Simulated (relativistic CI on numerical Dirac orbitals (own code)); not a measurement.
Method of calculation: Dirac-Coulomb-Breit CI, KLI orbitals optimised for each configuration, QED by a radiative potential, unscaled Slater integrals (own radial code, finite nucleus).

CI space (outside the closed core [Kr] 4d10): 4f14.5s2, 4f14.5s.5p, 4f14.5s.5d, 4f13.5s2.5p, 4f14.5s.5f, 4f14.5p.5d, 4f14.5s.5g, 4f13.5s2.5d, 4f14.5s.6s, 4f14.5s.6p, 4f14.5p.5g, 4f13.5s2.5f, 4f14.5d.5f, 4f13.5s2.6s, 4f14.5s.6d, 4f13.5s2.6p, 4f14.5p2, 4f13.5p3, 4f13.5p2.5d, 4f14.5d2, 4f13.5p.5d2, 4f13.5d3, 4f14.5f2, 4f13.5p.5f2, 4f13.5d.5f2, 4f14.5p.5f, 4f13.5p2.5f, 4f13.5p.5d.5f, 4f14.5g2, 4f13.5p.5g2, 4f13.5d.5g2, 4f14.5d.5g, 4f13.5p.5d.5g, 4f13.5d2.5g. Double excitations out of closed p, d and f shells are left out; levels of such configurations are missing from the list, as are those of other unlisted configurations, and high levels can miss mixing partners. These lack a partner that the ground configuration has and come out too high: 4f13.5s2.6s, 4f13.5s2.6p, 4f13.5s2.5f.

At this charge energies of transitions that change n are usually good to better than 1 %, and those within a shell (Δn = 0) to a few per cent.

Outline of the computed level scheme of Rn XXV. Lowest level of each configuration: 4f14.5s2 1S_0 at 0.000 eV; 4f14.5s.5p 3P°_0 at 48.630 eV; 4f14.5p2 3P_0 at 111.485 eV; 4f13.5s2.5p 3D_3 at 124.105 eV; 4f14.5s.5d 3D_1 at 184.024 eV; 4f14.5p.5d 3F°_2 at 236.109 eV; 4f13.5s2.5d 3P°_2 at 258.738 eV.

Some strong electric-dipole decays among the lowest 45 levels: 4f13.5s2.5d 1P°_1 → 4f14.5s2 1S_0 (9.3e+11 s⁻¹); 4f14.5p.5d 3D°_1 → 4f14.5p2 3P_0 (5.8e+11 s⁻¹); 4f14.5s.5d 3D_2 → 4f14.5s.5p 3P°_1 (4.9e+11 s⁻¹); 4f13.5s2.5d 3H°_5 → 4f13.5s2.5p 3G_4 (4.9e+11 s⁻¹); 4f13.5s2.5d 3P°_2 → 4f13.5s2.5p 3D_3 (4.8e+11 s⁻¹); 4f13.5s2.5d 3H°_4 → 4f13.5s2.5p 3G_3 (4.7e+11 s⁻¹); 4f14.5s.5d 1D_2 → 4f14.5s.5p 1P°_1 (4.5e+11 s⁻¹); 4f13.5s2.5d 3F°_3 → 4f13.5s2.5p 3D_3 (3.7e+11 s⁻¹).

LS names give the leading component of a level, which can be under half, so a name can repeat, a term be missing and a line seem to break the LS rules.

Timing: the calculation behind this took 17 s of wall time on one thread of Arm Neoverse V1. The host was shared, so the time is rough.
